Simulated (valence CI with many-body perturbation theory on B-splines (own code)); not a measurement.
Results of a calculation; reference values are marked as such.
**Basis-set convergence for Ra16+**

Level of theory: relativistic CI+MBPT: four valence electrons over a frozen Dirac-Fock core [Xe] 4f14, a basis of 7 s, 7 p, 8 d, 6 f, 4 g, 1 h functions for each j, with the one-electron correlation potential Σ1 (screened to all orders), the two-electron term Σ2, the three-electron term Σ3, Breit, model QED; selected single and double excitations, second order for the rest, scaled by the run's own slope (own B-spline code, finite nucleus).

No measured spectrum was set against this ion. As an estimate, terms of the open shell hold to 2 to 4 % of their energy, and close levels can change places. Only levels of the ground parity were solved; by the run's estimate the other parity begins above the list, which can be wrong where configurations are misplaced.

The reference run has the lowest level (5d3/2^4) J=0 and an ionisation energy of 357.559 eV. Its largest variational space holds 19997 state functions.

Levels are named by their leading jj configuration (3d3/2^4 stands for four electrons in 3d with j = 3/2), which in mixed levels can hold well under half, so a name can repeat and another be missing. Letters in brackets count levels of one name in rising energy.

Changed runs:
A. basis 6 s, 6 p, 5 d, 5 f, 1 g
B. basis 5 s, 5 p, 4 d, 4 f

Excitation energies of the reference run in cm⁻¹, and shifts in cm⁻¹:

```
                    Level  Reference       A       B
      (5d3/2^3 5d5/2) J=1      42218    -205    -458
      (5d3/2^3 5d5/2) J=2      60799    -164     -82
      (5d3/2^3 5d5/2) J=4      62518    +6.0    +396
      (5d3/2^3 5d5/2) J=3      67290     -86    +251
(5d3/2^2 5d5/2^2) J=0 [a]      99838    -160    -328
(5d3/2^2 5d5/2^2) J=2 [a]     104051     -78    +399
(5d3/2^2 5d5/2^2) J=4 [a]     104243    -176     -81
(5d3/2^2 5d5/2^2) J=3 [a]     106666    -163    +143
    (5d3/2^2 5d5/2^2) J=5     114439     -59    +519
    (5d3/2^2 5d5/2^2) J=1     118349     -62    +506
    (5d3/2^2 5d5/2^2) J=6     120097     +12    +773
(5d3/2^2 5d5/2^2) J=3 [b]     126348    +1.9   +1033
   Ionisation energy (eV)    357.559  -0.064  -0.140
```

Time and hardware: 3 timed runs behind this took 78 s to 2.1 min of wall time each, on one thread of Arm Neoverse N1. The hosts were shared with other jobs, which can slow a run.
